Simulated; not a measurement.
One change: `FC(Br)(Br)Br` becomes `FC(F)(Br)Br`.

PBE0-D4/def2-TZVP geometries, multiplicity 1.

Scalar relativity is left out up to krypton.

```csv
property,`FC(Br)(Br)Br`
HOMO energy (B3LYP/def2-TZVPP) / eV,-8.04
LUMO energy (PBE0/def2-TZVPP) / eV,-2.20
zero-point energy (PBE0-D4/def2-TZVP) / kJ/mol,24.9
HOMO energy (PBE0/def2-TZVPP) / eV,-8.31
HOMO–LUMO gap (PBE/def2-TZVPP) / eV,3.88
HOMO energy (ωB97M-V/def2-TZVPP) / eV,-10.51
```

Question: What does the change do to each property? (An estimate is asked.)

Answer: the program gave:
```
                                      property  `FC(F)(Br)Br`  shift
           HOMO energy (B3LYP/def2-TZVPP) / eV          -8.34  -0.30
            LUMO energy (PBE0/def2-TZVPP) / eV          -1.70   0.50
zero-point energy (PBE0-D4/def2-TZVP) / kJ/mol           31.5    6.6
            HOMO energy (PBE0/def2-TZVPP) / eV          -8.60  -0.29
           HOMO–LUMO gap (PBE/def2-TZVPP) / eV           4.61   0.73
         HOMO energy (ωB97M-V/def2-TZVPP) / eV         -10.82  -0.31
```

With PBE0 the HOMO falls by 0.29 eV and the LUMO rises by 0.50 eV, so the gap widens by about 0.79 eV. PBE moves the HOMO by -0.27 eV and ωB97M-V by -0.31 eV.

B3LYP here is the variant with VWN-RPA as its local correlation; programs differ in this.

Spin–orbit coupling is left out; it splits and shifts lone-pair levels of the heavy atoms by tenths of an eV.

Positive LUMOs are unbound, so they and the gaps depend on the basis.

Wall times of runs on species here (5 atoms): PBE0-D4/def2-TZVPP single point (2 runs), 2 to 3.7 s each; B97M-V/def2-TZVPP single point (2 runs), 3.6 to 7.5 s each; wB97M-V/def2-TZVPP single point (2 runs), 7 to 13 s each; PBE0-D4/def2-TZVP relaxation (2 runs), 16 to 25 s each; PBE0-D4/def2-TZVP vibrational analysis (2 runs), 43 s to 2 min each. They ran on 4 threads of Arm Neoverse V2 or Intel Xeon at 2.6 GHz. The hosts were shared with other jobs. The program was a development build.
